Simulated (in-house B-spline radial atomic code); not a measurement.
Whole-atom quantities along the 81-electron series, configuration [Xe] 4f14 5d10 6s2 6p1. Computed with a radial B-spline atomic code at the basis-set limit: non-relativistic Hartree-Fock, average of the configuration, point nuclei.

This level leaves out relativity, spin-orbit splitting included, which matters for heavy ions.

```tsv
ion	Z	E/Z² (Eh)	Σ<r²> (bohr²)	n(0)/Z³ (bohr⁻³)	Lamb diamagnetic shielding (ppm)	repulsion over attraction
Tl	81	-2.8901	76.79	0.71821	9894.3	0.16006
Pb+	82	?	?	?	?	?
Bi2+	83	-2.9169	53.382	0.71891	10214.7	0.15857
Po3+	84	-2.9301	47.47	0.71925	10374	0.15773
At4+	85	-2.9431	42.942	0.71959	10532.9	0.15684
Rn5+	86	?	?	?	?	?
Fr6+	87	-2.9685	36.252	0.72025	10850	0.155
Ra7+	88	-2.9809	33.662	0.72057	11008.3	0.15404
Ac8+	89	-2.9931	31.418	0.72089	11166.4	0.15308
Th9+	90	?	?	?	?	?
Pa10+	91	-3.0171	27.7	0.72151	11482.1	0.15112
U11+	92	-3.0288	26.136	0.72182	11639.8	0.15013
Np12+	93	-3.0404	24.727	0.72212	11797.4	0.14914
Pu13+	94	-3.0517	23.449	0.72241	11954.9	0.14814
Am14+	95	-3.0629	22.284	0.7227	12112.3	0.14715
```

(1) Fill in the row of Pb+.

(2) Fill in the row of Rn5+.

(3) Fill in the row of Th9+.

(4) With what power of Z does the column «Σ<r²> (bohr²)» change over this range?

## Answers

(1) E/Z² (Eh): -2.9036; Σ<r²> (bohr²): 61.832; n(0)/Z³ (bohr⁻³): 0.71856; Lamb diamagnetic shielding (ppm): 10054.9; repulsion over attraction: 0.15935.

(2) E/Z² (Eh): -2.9558; Σ<r²> (bohr²): 39.291; n(0)/Z³ (bohr⁻³): 0.71992; Lamb diamagnetic shielding (ppm): 10691.6; repulsion over attraction: 0.15593.

(3) E/Z² (Eh): -3.0052; Σ<r²> (bohr²): 29.448; n(0)/Z³ (bohr⁻³): 0.7212; Lamb diamagnetic shielding (ppm): 11324.3; repulsion over attraction: 0.1521.

(4) A fit of the logarithm of its size against log Z from Z = 81 to 95 has slope -7.17. Unscreened non-relativistic hydrogenic orbitals would give -2.

Time and hardware: 15 timed runs behind this needed 0.09 to 0.2 s of wall time each (median 0.14 s), on one thread (processor not recorded).
